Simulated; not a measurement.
Reaction (cleavage of the Si–Al bond): `F[CH2][AlH][SiH3]` + `COB(O)S` → `COB(S)O[SiH3]` + `F[CH2][AlH2]`

Gas-phase electronic energies from the program, PBE0-D4/def2-TZVP geometries. CCSD(T)/CBS adds triple-zeta CCSD(T) − MP2 to the extrapolated MP2 energy (def2 sets, frozen cores). This one scheme is used for every species. DFT in def2-TZVPP. B3LYP here is the variant with VWN-RPA as its local correlation; programs differ in this. Each species was taken in one conformer, which may not be the lowest.

| level | ΔE (kJ/mol) | difference from CCSD(T)/CBS |
| --- | --- | --- |
| r2SCAN-D4 | -69.8 | 7.6 |
| PBE0-D4 | -59.4 | 18.0 |
| B3LYP-D4 | -80.2 | -2.8 |
| ωB97M-V | -80.8 | -3.4 |
| B2PLYP | -81.2 | -3.8 |
| PBE | -49.4 | 28.0 |
| r2SCAN | -68.9 | 8.5 |
| B3LYP | -76.3 | 1.1 |
| HF/def2-TZVPP | -100.0 | -22.6 |
| MP2/def2-TZVPP | -85.0 | -7.6 |
| SCS-MP2/def2-TZVPP | -88.9 | -11.5 |
| CCSD/def2-TZVPP | -78.5 | -1.1 |
| CCSD(T)/def2-TZVPP | -75.8 | 1.6 |
| MP2/def2-QZVPP | -86.8 | -9.4 |
| SCS-MP2/def2-QZVPP | -90.5 | -13.1 |
| HF/CBS(def2) | -103.1 | -25.7 |
| CCSD(T)/CBS | -77.4 | 0 |

Largest T1 diagnostic among the species: 0.012.

In def2-TZVPP, CCSD(T) changes the Hartree–Fock value by +24.2 kJ/mol (the triples alone add +2.7 kJ/mol) and MP2 changes it by +15.1 kJ/mol. The D4 term adds −3.9 kJ/mol with B3LYP and −2.2 kJ/mol with PBE0; it sums over pairs of atoms, weighted by their polarisabilities, and B3LYP, whose exchange is more repulsive, gets the larger term. From PBE to PBE0 (25 % exact exchange), in def2-TZVPP and without D4, ΔE moves by −7.8 kJ/mol.

CCSD(T)/CBS has its own doubt, a few kJ/mol and more with outer-core shells, so smaller differences from it don't rank the levels.

Wall-clock times of runs on species here (7 to 13 atoms): PBE0-D4/def2-TZVPP single point (4 runs), 1.6 to 4.3 s each on 2 threads, plus one NVIDIA H100 GPU for one of the runs; PBE0-D4/def2-TZVP vibrational analysis (2 runs), 45 s to 2.8 min each on 2 threads. They ran on AMD EPYC 7R13 or Arm Neoverse V1. The hosts and some GPUs were shared, so the times are rough. The program was a development build.
